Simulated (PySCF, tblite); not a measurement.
Compound: C4H9ClGeO2.
Geometry (GFN2-xTB, Å), atoms numbered from 1 in this order:
```xyz
17
C4H9ClGeO2 angstrom
C     -2.060   -0.808    0.713
C     -1.759    0.073   -0.493
C     -0.742    1.162   -0.163
O      0.518    0.599    0.233
C      1.348    0.196   -0.713
O      1.161    0.263   -1.895
Ge     2.984   -0.501    0.220
Cl     4.262    1.126    0.582
H     -1.149   -1.277    1.079
H     -2.492   -0.218    1.518
H     -2.765   -1.589    0.441
H     -2.672    0.560   -0.840
H     -1.368   -0.534   -1.311
H     -0.577    1.805   -1.033
H     -1.067    1.760    0.690
H      3.755   -1.512   -0.603
H      2.616   -1.095    1.566
```

Jobs on this species (17 atoms, 98 electrons) with PySCF (density fitting). Hardware: one thread of an Intel Xeon Platinum 8488C (shared host). The host was shared with other jobs, so the times are rough.

```csv
level and settings,work,basis functions,SCF cycles,wall time
PBE0/pcSseg-1,"shieldings, charges and field gradients, density and orbital grids written",212,?,?
```

**Question.** Fill in the missing figures.

**Answer.** 
- PBE0/pcSseg-1; shieldings, charges and field gradients, density and orbital grids written: 50 s, 13 SCF cycles
